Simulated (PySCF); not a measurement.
Isomers of C3H6S. Isolated molecules, 0 K electronic values unless said otherwise. One relaxed conformer stands for each flexible species; it need not be the lowest. Strings in code marks are SMILES. All members: neutral, multiplicity 1. Level: PBE0-D3(BJ)/def2-TZVP (PySCF). Delta-SCF ions had no search for a lower state.  The removal energy is E(N − 1 electrons) − E(N electrons) at the parent's geometry; ε(HOMO) is measured against the vacuum level.

```
species                                               −ε(HOMO) (eV)  vertical ionisation energy (Delta-SCF) (eV)
----------------------------------------------------  -------------  -------------------------------------------
`C/C=C/S` (C–C–S–H torsion 0°)                                 6.21                                         8.30
`CC(C)=S`                                                      6.26                                         8.44
`C1CSC1`                                                       6.26                                         8.51
`C/C=C\S` (C–C–S–H torsion 0°)                                 6.30                                         8.40
`CCC=S` (C–C–C–S torsion 120°)                                 6.41                                         8.65
`C=C(C)S` (C–C–S–H torsion 0°)                                 6.43                                         8.53
`SC1CC1` (H–S–C–C torsion 37°)                                 6.48                                     withheld
`C=CCS` (C–C–C–S torsion -119°, C–C–S–H torsion 57°)           6.85                                         9.02
```

Problem. Fit vertical ionisation energy (Delta-SCF) = a + b·x to the 7 complete rows by least squares, with x = −ε(HOMO) in eV. Give a, b and the rms residual, and predict the withheld value.

Solution. Means of the 7 rows: x̄ = 6.3886, ȳ = 8.55 eV. Σ(x − x̄)² = 0.28789 and Σ(x − x̄)(y − ȳ) = 0.2954, so b = 1.026 and a = ȳ − b·x̄ = 1.995 eV. The rms residual is 0.062 eV. At x = 6.48 the line gives 8.64 eV. The run for `SC1CC1` (H–S–C–C torsion 37°) gave 8.71 eV, so the line is off by 0.07 eV, within twice the rms residual.

Codes: PySCF.
